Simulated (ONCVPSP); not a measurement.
# plutonium, ONCV: configuration errors across variants

| Item | Value |
| --- | --- |
| Element | plutonium |
| Generator | ONCVPSP 4.0.1 |
| Type | optimised norm-conserving Vanderbilt (ONCV) |
| Functional | PBE |
| Relativity | scalar-relativistic |
| Frozen core | [Xe] 4f14 5d10 |
| Valence charge | 16 |
| Reference configuration | 5f6 6s2 6p6 7s1.5 (charge +0.5) |
| Partial waves | 6s+7s: rc 2.40 bohr, ncon 4, nbas 8, qcut 6 1/bohr, 2 projectors; 6p: rc 1.90 bohr, ncon 4, nbas 7, qcut 4.1 1/bohr, 2 projectors, debl 1 Ha; d scattering state at 0.42 Ha: rc 2.55 bohr, ncon 3, nbas 6, qcut 4.5 1/bohr, 2 projectors, debl 1 Ha; 5f: rc 1.30 bohr, ncon 4, nbas 8, qcut 9.4 1/bohr, 1 projector |
| Local potential | polynomial inside 0.95 bohr (lpopt 5, dvloc0 0 Ha) |
| Core correction | polynomial model core, fcfact 0.45 |

In the d channel the program set the typed energies aside and used 0.050, 1.050 Ha.

All-electron excitation energies from the reference (eV): (1) 5f6 6s2 6p6 7s2 -2.531; (2) 5f6 6s2 6p6 7s1 3.798; (3) 5f6 6s2 6p6 7s0 15.518; (4) 5f6 6s2 6p6 7s1 7p1 0.475.

3 further variants failed, have other tests or too few solved ones, and are left out.

A true bound ghost makes a file unfit for plane-wave use even where its test errors are small: the radial tests pick states by their node count and pass the ghost by.

Errors AE − PS in meV (a dash: test not solved or not reliable):

| change | (1) | (2) | (3) | (4) | bound ghosts | GHOST(+) flags above zero |
| --- | --- | --- | --- | --- | --- | --- |
| base | +1.2 | -3.1 | -11 | -0.7 | s, p, d | s |
| s: qcut 5.6; p: qcut 3.8; d: qcut 4.2; f: qcut 8.8 | +1.2 | -3.1 | -11 | -0.7 | s, p, d | s, f |
| s: qcut 6.5; p: qcut 4.5; d: qcut 4.9; f: qcut 10.2 | +1.2 | -3.1 | -11 | -0.7 | s, p, d | none |

(1) Give the same row for: s: qcut 5.1; p: qcut 3.5; d: qcut 3.8; f: qcut 8.

Answers

(1) +1.3, -3.1, -11, -0.8; bound ghosts: s, p, d; GHOST(+) flags above zero: f.

Run times: 4 timed runs behind this took 4.6 to 4.7 s of wall time each, on one thread (processor not recorded).
